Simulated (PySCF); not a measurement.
Spinor energies of Md⁸⁸⁺ (mendelevium, charge +88)

Start: [Ne] 3s2 3p1; 3p3/2 filled at m_j = +3/2. Calculated with PySCF 2.14 in an uncontracted even-tempered set (17 s from 40 bohr⁻², ratio 2.4; 15 p from 52 bohr⁻², ratio 2.4; 4 d from 170 bohr⁻², ratio 2.6; 4 f from 250 bohr⁻², ratio 2.6): generalised Hartree-Fock with the X2C-1e Hamiltonian and a Gaussian nucleus; one run each with spin-orbit coupling (SO) screened by Boettger's factors, then bare. This is a chosen level, not necessarily the ground level.

| spinor shell | electrons | ε, screened SO (eV) | ε, bare SO (eV) | weight of nominal j (bare SO) | rms radius, bare SO (bohr) |
| --- | --- | --- | --- | --- | --- |
| 1s1/2 | 2 | -155750.4 | -155745.3 | 1.000 | 0.0131 |
| 2s1/2 | 2 | -37434.3 | -37433.2 | 1.000 | 0.0527 |
| 2p1/2 | 2 | -36583.1 | -36721.8 | 1.000 | 0.0435 |
| 3s1/2 | 2 | -15076.3 | -15076.1 | 1.000 | 0.128 |
| 3p3/2 | 1 | -13081.6 | -13073.6 | 1.000 | 0.137 |

(1) Where does 2p3/2 lie, and what is the 2p spin-orbit splitting (bare SO)?

```json
{"quantity": "E (hartree)", "screened SO": "-24297.40399", "bare SO": "-24303.35174"}
{"quantity": "M_J", "screened SO": "3/2", "bare SO": "3/2"}
{"quantity": "⟨J²⟩", "screened SO": "3.750", "bare SO": "3.750"}
{"quantity": "⟨L²⟩", "screened SO": "2.143", "bare SO": "2.150"}
{"quantity": "⟨S²⟩", "screened SO": "0.893", "bare SO": "0.900"}
```

Each row is a mean over spinors that exchange with the open shell spreads, by up to 42.007 eV (3s1/2).

Breit and QED terms are absent; they matter most for the inner s and p1/2 levels.

Densities and radii are taken from the X2C orbitals without a picture-change correction, which distorts them close to the nucleus.

Answers

(1) At -30266.6 eV, 6455.1 eV above 2p1/2.
